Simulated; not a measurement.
Born–Oppenheimer molecular dynamics of Cl3GeHO (6 atoms, charge 0, multiplicity 1). It starts from a relaxed structure.

Level of theory: RHF/def2-SVP.

```json
{
  "ensemble": "NVT, Nosé–Hoover chain",
  "time step": "0.5 fs",
  "steps asked": "250",
  "set temperature": "700 K",
  "thermostat": "time constant 20 fs, chain length 5",
  "seed": "160299"
}
```

Frames 5 fs apart, positions in Å, forces in eV/Å.

Velocities at 30 fs (Å/ps):

```
Ge 0.66 0.11 0.28
O -0.64 -0.60 2.72
H 43.35 3.01 -6.23
Cl 1.75 2.63 0.84
Cl 0.15 -2.73 -1.12
Cl -4.21 0.05 -1.34
```

```xyz
6
Properties=species:S:1:pos:R:3:forces:R:3 time_fs=30 energy_less_start_eV=0.427 T=350
Ge -0.004 -0.058 -0.035 -0.02 0.28 2.84
O 0.066 -0.167 1.808 1.47 -3.62 -5.21
H -0.266 0.530 2.235 -1.87 3.85 2.36
Cl 2.018 0.079 -0.615 0.19 -0.17 -0.27
Cl -1.048 1.655 -0.766 0.10 0.12 0.29
Cl -1.093 -1.678 -0.822 0.12 -0.46 -0.02
6
Properties=species:S:1:pos:R:3:forces:R:3 time_fs=35 energy_less_start_eV=0.442 T=468
Ge -0.001 -0.057 -0.029 -0.10 -0.05 2.40
O 0.065 -0.179 1.794 -1.08 3.55 -0.47
H -0.117 0.709 2.297 0.69 -3.39 -2.03
Cl 2.028 0.092 -0.611 0.09 -0.19 -0.28
Cl -1.047 1.641 -0.771 0.05 0.28 0.23
Cl -1.115 -1.679 -0.829 0.36 -0.20 0.14
6
Properties=species:S:1:pos:R:3:forces:R:3 time_fs=40 energy_less_start_eV=0.160 T=1171
Ge 0.003 -0.056 -0.014 -0.22 -0.39 0.81
O 0.052 -0.173 1.750 -0.46 -0.60 -1.63
H 0.132 0.643 2.199 0.09 0.71 0.48
Cl 2.040 0.107 -0.609 -0.09 -0.21 -0.23
Cl -1.045 1.627 -0.775 0.03 0.38 0.21
Cl -1.137 -1.682 -0.836 0.64 0.11 0.35
6
Properties=species:S:1:pos:R:3:forces:R:3 time_fs=45 energy_less_start_eV=0.193 T=1185
Ge 0.006 -0.057 0.005 -0.39 -0.55 -2.20
O 0.037 -0.167 1.685 -0.29 -0.01 1.41
H 0.345 0.609 2.128 0.06 0.00 0.29
Cl 2.052 0.120 -0.608 -0.26 -0.22 -0.16
Cl -1.043 1.615 -0.778 0.02 0.46 0.16
Cl -1.157 -1.684 -0.841 0.85 0.32 0.49
6
Properties=species:S:1:pos:R:3:forces:R:3 time_fs=50 energy_less_start_eV=0.581 T=457
Ge 0.008 -0.059 0.017 -0.51 -0.46 -4.97
O 0.013 -0.159 1.641 2.40 2.61 5.99
H 0.633 0.533 2.108 -2.45 -2.81 -1.57
Cl 2.063 0.133 -0.609 -0.39 -0.25 -0.07
Cl -1.041 1.605 -0.780 0.01 0.53 0.09
Cl -1.171 -1.684 -0.843 0.95 0.40 0.53
6
Properties=species:S:1:pos:R:3:forces:R:3 time_fs=55 energy_less_start_eV=0.508 T=614
Ge 0.008 -0.062 0.014 -0.55 -0.46 -3.91
O 0.003 -0.140 1.662 -4.41 -2.62 0.30
H 0.695 0.246 2.027 4.57 2.50 2.95
Cl 2.071 0.143 -0.609 -0.56 -0.32 0.07
Cl -1.038 1.599 -0.781 -0.01 0.54 0.07
Cl -1.180 -1.681 -0.841 0.96 0.37 0.52
6
Properties=species:S:1:pos:R:3:forces:R:3 time_fs=60 energy_less_start_eV=0.349 T=911
Ge 0.007 -0.068 -0.002 -0.29 -0.24 -0.76
O -0.016 -0.128 1.719 3.55 0.55 1.58
H 0.913 0.047 2.129 -3.46 -0.65 -1.34
Cl 2.076 0.152 -0.610 -0.61 -0.39 0.09
Cl -1.036 1.597 -0.782 -0.05 0.57 0.05
Cl -1.181 -1.676 -0.836 0.86 0.16 0.39
6
Properties=species:S:1:pos:R:3:forces:R:3 time_fs=65 energy_less_start_eV=0.267 T=1020
Ge 0.004 -0.073 -0.020 -0.01 0.08 1.65
O -0.016 -0.112 1.784 0.97 -0.23 -1.74
H 0.861 -0.255 2.163 -0.94 0.18 -0.33
Cl 2.076 0.158 -0.610 -0.65 -0.46 0.09
Cl -1.034 1.598 -0.782 -0.06 0.53 0.10
Cl -1.177 -1.670 -0.829 0.69 -0.10 0.24
6
Properties=species:S:1:pos:R:3:forces:R:3 time_fs=70 energy_less_start_eV=0.403 T=718
Ge 0.002 -0.079 -0.033 0.24 0.45 2.72
O -0.011 -0.102 1.819 -1.70 0.71 -3.77
H 0.751 -0.461 2.184 1.64 -0.73 0.77
Cl 2.072 0.160 -0.609 -0.62 -0.48 0.05
Cl -1.033 1.603 -0.782 -0.04 0.45 0.16
Cl -1.168 -1.665 -0.819 0.48 -0.40 0.07
6
Properties=species:S:1:pos:R:3:forces:R:3 time_fs=75 energy_less_start_eV=0.593 T=342
Ge 0.000 -0.083 -0.037 0.36 0.80 2.77
O -0.011 -0.088 1.807 2.70 -2.68 -0.99
H 0.690 -0.738 2.234 -2.85 2.68 -1.85
Cl 2.064 0.160 -0.608 -0.50 -0.48 -0.04
Cl -1.032 1.610 -0.781 0.00 0.35 0.19
Cl -1.157 -1.663 -0.810 0.28 -0.67 -0.09
6
Properties=species:S:1:pos:R:3:forces:R:3 time_fs=80 energy_less_start_eV=0.382 T=740
Ge 0.000 -0.084 -0.032 0.26 1.15 1.83
O 0.000 -0.089 1.764 -2.42 3.68 -3.94
H 0.413 -0.778 2.131 2.27 -3.76 2.12
Cl 2.053 0.156 -0.607 -0.34 -0.46 -0.11
Cl -1.030 1.620 -0.778 0.07 0.19 0.26
Cl -1.143 -1.665 -0.801 0.16 -0.80 -0.17
6
Properties=species:S:1:pos:R:3:forces:R:3 time_fs=85 energy_less_start_eV=0.244 T=972
Ge 0.000 -0.081 -0.021 0.08 1.28 -0.48
O 0.002 -0.083 1.691 0.52 -2.59 1.76
H 0.255 -0.953 2.120 -0.72 2.46 -1.06
Cl 2.040 0.149 -0.607 -0.08 -0.42 -0.23
Cl -1.029 1.632 -0.774 0.10 0.09 0.24
Cl -1.129 -1.673 -0.794 0.10 -0.82 -0.22
```

Of the whole run (125 fs, mean temperature of the second half 638 K): The conserved energy stayed within 1.8 meV per atom of its start (net change 0.4 meV per atom), so the integration is sound. A run of 0.12 ps of so small a system gives no equilibrium averages.

Time of the run: 5.8 min on 2 threads of Arm Neoverse V2 (shared host), peak memory 0.24 GiB.
